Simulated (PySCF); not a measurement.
Isomers of C2H8N2Si2, one conformer each; single-point electronic energies without zero-point terms and without any empirical dispersion term.

All values: PBE0/pcSseg-1 (PySCF, non-relativistic), each on one gas-phase PBE0-D3(BJ)/def2-SVP geometry that isn't relaxed in the solvent. The solvent is an IEF-PCM continuum (cavity from Bondi-type radii × 1.2). Specific hydrogen bonds and non-electrostatic terms are outside this model.

```
               isomer  relative energy, gas (kcal/mol)  dipole (D)
 `C=C[SiH]1N[SiH2]N1`                              0.0        0.64
`C=CN1[SiH2]N[SiH2]1`                              7.7        1.79
  `C#C[SiH2]N[SiH2]N`                             31.9        1.25
  `N[SiH2][SiH2]CC#N`                             33.0        2.75
```

Q: How do the relative energies look in dichloromethane (ε = 8.93)?

A: 
```
               isomer  relative energy, solvent (kcal/mol)  E(solvent) − E(gas) (kcal/mol)  dipole in solvent (D)
 `C=C[SiH]1N[SiH2]N1`                                  0.0                            -3.1                   0.79
`C=CN1[SiH2]N[SiH2]1`                                  7.6                            -3.2                   2.23
  `C#C[SiH2]N[SiH2]N`                                 30.5                            -4.5                   1.52
  `N[SiH2][SiH2]CC#N`                                 30.1                            -6.0                   3.53
```

The lowest stays, but the order above it changes. Conformers: `[CH2:1]=[CH:2][SiH:3]1[NH:4][SiH2:5][NH:6]1` with C1–C2–Si3–N4 4°; `[CH2:1]=[CH:2][N:3]1[SiH2:4][NH:5][SiH2:6]1` with C1–C2–N3–Si4 180°; `[CH:1]#[C:2][SiH2:3][NH:4][SiH2:5][NH2:6]` with C2–Si3–N4–Si5 70°, Si3–N4–Si5–N6 -18°, N4–Si5–N6–H -61° and 137°; `[N:1]#[C:2][CH2:3][SiH2:4][SiH2:5][NH2:6]` with C2–C3–Si4–Si5 -59°, C3–Si4–Si5–N6 5°, Si4–Si5–N6–H 58° and -162°. `N[SiH2][SiH2]CC#N` gains most from the continuum, and it has the largest gas-phase dipole. The gains span 2.9 kcal/mol, the gas-phase energies 33.0 kcal/mol.

Timing: 8 timed runs behind this (PBE0/pcSseg-1 NMR shielding; inputs of 14 atoms) took 13 to 23 s of wall time each (median 17 s), on one thread of Arm Neoverse V1 or Arm Neoverse V2. The hosts were shared with other jobs, which can slow a run.
